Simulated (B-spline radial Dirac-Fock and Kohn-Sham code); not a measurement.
## Ionisation of each subshell: Md²³⁺

System: mendelevium as Md²³⁺, configuration [Xe] 4f14 5d10; nuclear rms radius 5.8921 fm (A = 258).

Input file task.json (cfg lists n, l and occupation; rrms is the nuclear radius in fm):

```json
{"items": [{
  "Z": 101,
  "q": 23,
  "cfg": [[1, 0, 2], [2, 0, 2], [2, 1, 6], [3, 0, 2], [3, 1, 6], [3, 2, 10], [4, 0, 2], [4, 1, 6], [4, 2, 10], [4, 3, 14], [5, 0, 2], [5, 1, 6], [5, 2, 10]],
  "A": 258,
  "rrms": 5.8921,
  "do": ["binding"]
}]}
```

Launch: `python xray_run.py task.json out`

Method: ΔSCF Dirac-Fock with Breit, self-energy and vacuum polarisation, finite nucleus, configuration average. Computed with a radial finite-basis atomic code. Correlation and solid-state effects are left out. Energies are counted from the vacuum level.

All terms are in eV, carry their sign (relaxation lowers the binding energy) and add up to the binding energy; ⟨r⟩ is the mean radius of the orbital in the initial state.

```
  subshell  −ε (Koopmans)  relaxation    Gaunt  retardation  self-energy  vacuum polarisation  binding energy  ⟨r⟩ (bohr)
    K (1s)       147232.0     -103.36  -741.25        72.30      -505.14               146.18        146100.7       0.012
   L1 (2s)        29185.2      -57.29   -95.45         7.76       -88.47                25.16         28976.9       0.049
L2 (2p1/2)        28234.8      -63.95  -159.28        13.82       -12.41                 4.20         28017.2       0.039
L3 (2p3/2)        22071.3      -55.62   -95.33        24.01        -8.27                -0.69         21935.4       0.050
   M1 (3s)         8089.1      -28.55   -19.95         1.72       -20.81                 5.99          8027.5       0.127
M2 (3p1/2)         7653.2      -30.41   -32.67         2.24        -3.50                 1.12          7590.0       0.119
M3 (3p3/2)         6185.3      -25.99   -19.07         5.05        -2.31                -0.22          6142.8       0.139
M4 (3d3/2)         5514.4      -29.98   -14.49         1.48         1.18                -0.25          5472.4       0.120
M5 (3d5/2)         5236.7      -28.60   -10.32         1.61         0.50                -0.23          5199.6       0.125
   N1 (4s)         2618.0       -9.76    -5.05         0.45        -5.78                 1.68          2599.5       0.274
N2 (4p1/2)         2414.4      -10.04    -8.25         0.55        -0.88                 0.31          2396.0       0.271
N3 (4p3/2)         2007.1       -8.00    -4.40         1.30        -0.57                -0.07          1995.3       0.308
N4 (4d3/2)         1687.9       -8.46    -2.79         0.25         0.35                -0.08          1677.2       0.301
N5 (4d5/2)         1615.4       -7.90    -1.74         0.30         0.18                -0.07          1606.2       0.312
N6 (4f5/2)         1194.6       -9.07    -0.34        -0.08         0.34                -0.06          1185.4       0.294
N7 (4f7/2)         1174.6       -8.76     0.14        -0.06         0.26                -0.06          1166.1       0.299
   O1 (5s)         1020.3       -1.78    -1.43         0.13        -1.65                 0.48          1016.0       0.548
O2 (5p1/2)          931.3       -1.73    -2.22         0.14        -0.23                 0.08           927.3       0.560
O3 (5p3/2)          817.1       -1.27    -1.16         0.37        -0.15                -0.02           814.9       0.625
O4 (5d3/2)          678.3       -1.17    -0.63         0.06         0.10                -0.02           676.7       0.658
O5 (5d5/2)          659.6       -1.04    -0.37         0.08         0.06                -0.02           658.3       0.678
```

For the deepest level, K (1s), the Breit terms make up -0.458 % of the binding energy, QED -0.246 % and orbital relaxation -0.071 %.

Going to the tabulated ground configuration of the next ion removes an electron from O5 (5d5/2), computed at 658.3 eV. NIST lists 659 ± 4 eV as the ionisation energy of this species (theoretical), +0.69 eV from the computed value, within the stated uncertainty.
